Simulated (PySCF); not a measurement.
**Potential energy of AtBr along the bond**

Set-up: basis At def2-SVP with ECP60, Br def2-SVP; scalar-relativistic core potentials; PySCF 2.14. Energies in eV from At + Br in their ground configurations at the same level. State: ¹Σ⁺ (singlet), closed shell.

All columns are r²SCANh. A positive dipole means At(−)Br(+).

| R (Å) | E (eV) | μ (D) | Mulliken charge on At (basis-dependent) | HOMO (eV) | LUMO (eV) | Mayer bond order | ⟨S²⟩ |
| --- | --- | --- | --- | --- | --- | --- | --- |
| 2.237 | -0.607 | -0.94 | 0.16 | -6.41 | -2.22 | 1.09 | 0.00 |
| 2.341 | -1.361 | -1.15 | 0.16 | -6.59 | -2.90 | 1.07 | 0.00 |
| 2.445 | -1.762 | -1.34 | 0.16 | -6.75 | -3.52 | 1.06 | 0.00 |
| 2.523 | -1.900 | -1.46 | 0.16 | -6.86 | -3.94 | 1.05 | 0.00 |
| 2.601 | -1.938 | -1.57 | 0.16 | -6.96 | -4.32 | 1.04 | 0.00 |
| 2.679 | -1.903 | -1.67 | 0.16 | -7.05 | -4.67 | 1.03 | 0.00 |
| 2.783 | -1.778 | -1.78 | 0.15 | -7.16 | -5.08 | 1.02 | 0.00 |
| 2.913 | -1.543 | -1.90 | 0.15 | -7.27 | -5.52 | 1.01 | 0.00 |
| 3.069 | -1.208 | -2.02 | 0.14 | -7.38 | -5.95 | 1.01 | 0.00 |
| 3.277 | -0.744 | -2.14 | 0.13 | -7.50 | -6.41 | 1.00 | 0.00 |

A fit through these points gives, at Re = 2.598 Å, μ = -1.57 D and dμ/dR = -1.34 D/Å; the reduced mass is 57.36 u.

Task: How strong is the fundamental in the double-harmonic approximation, I = 42.26·(dμ/dR)²/μred km/mol?

Result: I = 42.26·(-1.34)²/57.36 = 1.32 km/mol at r²SCANh.

Spin–orbit coupling is left out, which matters for elements this heavy, above all for dissociation energies.
